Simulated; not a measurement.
Species: Fm XLV. Configuration: [Kr] 4d10 4f10. Calculated with a radial shooting solver on a logarithmic mesh with Libxc functionals: scalar-relativistic Kohn-Sham, PBE, spin-unpolarised, spherical densities, point nucleus.

Normalised radial functions P(r) = r R(r), r in bohr:

```
   r/bohr * 3p, o 3d, + 4d (the largest magnitude, 2.99, reaches the edge; | marks zero, & curves that meet)
 0.001475                             &
 0.001663                             &*
 0.001875                             &*
 0.002114                             &*
 0.002384                             &*
 0.002688                             &*
  0.00303                             &*
 0.003417                             & *
 0.003852                             & *
 0.004343                             &  *
 0.004897                             &  *
 0.005521                             &   *
 0.006225                             &   *
 0.007019                             &    *
 0.007914                             &     *
 0.008923                             &      *
  0.01006                             +o      *
  0.01134                             +o       *
  0.01279                             |&        *
  0.01442                             |&         *
  0.01626                             |+o          *
  0.01833                             |+o           *
  0.02067                             | +o           *
  0.02349                             | + o           *
  0.02649                             |  + o          *
  0.02986                             |   + o         *
  0.03367                             |    +  o      *
  0.03796                             |     +   o   *
   0.0428                             |      +   *o
  0.04826                             |      *+      o
  0.05441                             |  *     +       o
  0.06135                          *  |          +        o
  0.06917                     *       |          +          o
  0.07799               *             |           +           o
  0.08794          *                  |          +              o
  0.09915     *                       |         +               o
   0.1118   *                         |       +                 o
    0.126  *                          |    +                   o
   0.1421   *                         |+                     o
   0.1602      *                  +   |                   o
   0.1807          *          +       |               o
   0.2037              * +            |            o
   0.2297             +    *          |        o
    0.259           +          *      |     o
    0.292          +              *   |   o
   0.3292           +               * | o
   0.3712              +             *|o
   0.4185                 +           &
   0.4718                    +        &
    0.532                       +     &
   0.5998                          +  &
   0.6763                           + &
   0.7625                            +&
   0.8597                             &
   0.9694                             &
```

3p: eigenvalue -7396.1 eV, 1 radial node at r = 0.0580 bohr, <r> = 0.136 bohr, 90 % of the charge inside 0.203 bohr. 3d: eigenvalue -6285.0 eV, 0 radial nodes, <r> = 0.124 bohr, 90 % of the charge inside 0.191 bohr. 4d: eigenvalue -2604.5 eV, 1 radial node at r = 0.146 bohr, <r> = 0.299 bohr, 90 % of the charge inside 0.438 bohr.

Time and hardware: the calculation behind this took 0.12 s (wall time) on one thread (processor not recorded).
